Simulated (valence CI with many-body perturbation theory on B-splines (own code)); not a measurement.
# No LXXXVIII in brief

Method: relativistic CI+MBPT: five valence electrons over a frozen Dirac-Fock core [Ne], radial functions for each j: 9 s, 9 p, 8 d, 6 f, 3 g, 1 h, with the one-electron correlation potential Σ1, the two-electron term Σ2, the three-electron term Σ3, Breit, model QED; selected CI, second order for the rest (own B-spline code, finite nucleus).

No measured spectrum was set against this ion. As an estimate, large intervals hold to a few tenths of a per cent, small ones and those within an open d or f shell to about a per cent. Among the levels kept, up to 620 cm⁻¹ of a level comes from second order outside the variational space, and about a tenth of that is noise between levels of different J, which matters for small intervals.

Levels are named by their leading jj configuration (3d3/2^4 stands for four electrons in 3d with j = 3/2), which in mixed levels can hold well under half, so a name can repeat and another be missing.

Rates and lifetimes use the calculated energies. Strong lines usually hold to 10 to 20 %, long lifetimes can be off by a factor of two.

**Question.** What is the ground level?

**Answer.** (3s^2 3p1/2^2 3p3/2) J=3/2, composition 49 % 3s2 3p3 2P° + 28 % 3s2 3p3 2D° + 23 % 3s2 3p3 4S°, g = 1.312.

**Question.** Where does the other parity begin?

**Answer.** At (3s^2 3p1/2^2 3d3/2) J=3/2, 2817.4 × 10³ cm⁻¹.

**Question.** How well does LS coupling describe the low levels?

**Answer.** Among the lowest 20 levels the leading LS term, summed over configurations, holds 48 % on average. For single configurations the figures are 45 % in LS and 89 % in jj coupling. Terms mix most in the J = 7/2 level at 19482 × 10³ cm⁻¹, where the leading one holds 28 %.

**Question.** What is the ionisation energy?

**Answer.** 12979 eV; NIST lists 12980 ± 250 eV (theoretical).

**Question.** Name the longest-lived excited levels whose lifetime is computed, and their main decay.

**Answer.** (3s^2 3p1/2 3p3/2 3d5/2) J=9/2 at 19917 × 10³ cm⁻¹ lives 391 ps, mostly by E2 to (3s^2 3p1/2^2 3d5/2) J=5/2; (3s^2 3p1/2 3p3/2 3d3/2) J=7/2 at 17036 × 10³ cm⁻¹ lives 114 ps, mostly by E1 to (3s^2 3p1/2 3p3/2^2) J=5/2.

**Question.** Among levels below 23761 × 10³ cm⁻¹, which E1 lines absorb most strongly from the ground level?

**Answer.** to (3s^2 3p1/2 3p3/2 3d3/2) J=3/2 at 0.5652 nm, f = 0.673; to (3s^2 3p1/2 3p3/2 3d3/2) J=5/2 at 0.5731 nm, f = 0.457; to (3s^2 3p1/2 3p3/2 3d3/2) J=1/2 at 0.5671 nm, f = 0.225.

**Question.** What are the static dipole polarisabilities of the lowest levels?

**Answer.** (3s^2 3p1/2^2 3p3/2) J=3/2 0.000462 (tensor 2.7e-05) bohr³, of which the core gives 9.76e-06.

Run time: the calculation behind this took 2.7 min of wall time on one thread of Intel Xeon 6975P-C (Granite Rapids). The host was shared with other jobs.
